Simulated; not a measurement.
```yaml
crystal:
  periodic: [false, false, false]
  atoms:
    - {symbol: C, position_ang: [-2.283135, 0.999240, -0.333428]}
    - {symbol: B, position_ang: [-1.234718, 0.503191, 0.820250]}
    - {symbol: Al, position_ang: [0.283824, -1.119223, 0.641202]}
    - {symbol: Si, position_ang: [2.625360, -0.696541, -0.384525]}
    - {symbol: H, position_ang: [-1.757945, 1.929009, -0.786885]}
    - {symbol: H, position_ang: [-2.487537, 0.282402, -1.203127]}
    - {symbol: H, position_ang: [-3.276756, 1.396833, 0.083712]}
    - {symbol: H, position_ang: [-1.238617, 1.184391, 1.889006]}
    - {symbol: H, position_ang: [-0.015196, -2.679898, 1.178368]}
    - {symbol: H, position_ang: [2.876816, 0.800992, -0.769209]}
    - {symbol: H, position_ang: [2.814082, -1.539214, -1.694144]}
    - {symbol: H, position_ang: [3.774564, -1.119037, 0.594478]}
basis:
  gaussian: {orbitals: x2c-TZVPPall}
magnetization: {spin_polarized: true, initial_magnetization: 2}
hamiltonian: {xc: {name: wB97M-V}}
```

```sh
$ dft run in.yaml --threads 2 --pin off --events-out ev --progress --plain --max-ram 4352MiB
```

Shortened log:

```
Functional definition: wB97M-V
1391 factors; their error is unknown
368 factors; integrals over basis functions are off by at most 1.4e-5 eV
mean field evaluation 1: about -16335.4960 eV, gradient 2.8e1 eV
mean field evaluation 2: about -16336.5114 eV, gradient 2.6e1 eV
mean field evaluation 4: about -16340.5013 eV, gradient 8.6e-1 eV
mean field evaluation 8: about -16340.5629 eV, gradient 1.7e-1 eV
mean field evaluation 16: about -16340.5652 eV, gradient 3.7e-3 eV
mean field evaluation 32: about -16340.5652 eV, gradient 5.1e-5 eV
mean field -16340.56520775 eV, -600.5046953517 hartree, gradient 1.3e-5 eV, S^2 2.006553; 2 other end points of the search recorded, 0 dependent functions left out
reference -16340.56527589 eV, -600.5046978561 hartree; 24, 22 occupied and 234, 236 virtual orbitals, 1391 factors
Total energy: -16340.56527589 eV, -600.5046978561 hartree
Relativity: scalar
```

Hardware: 2 threads of an AMD EPYC 7571 on a shared host. Wall time 3.1 min, peak host memory 1.4 GiB.
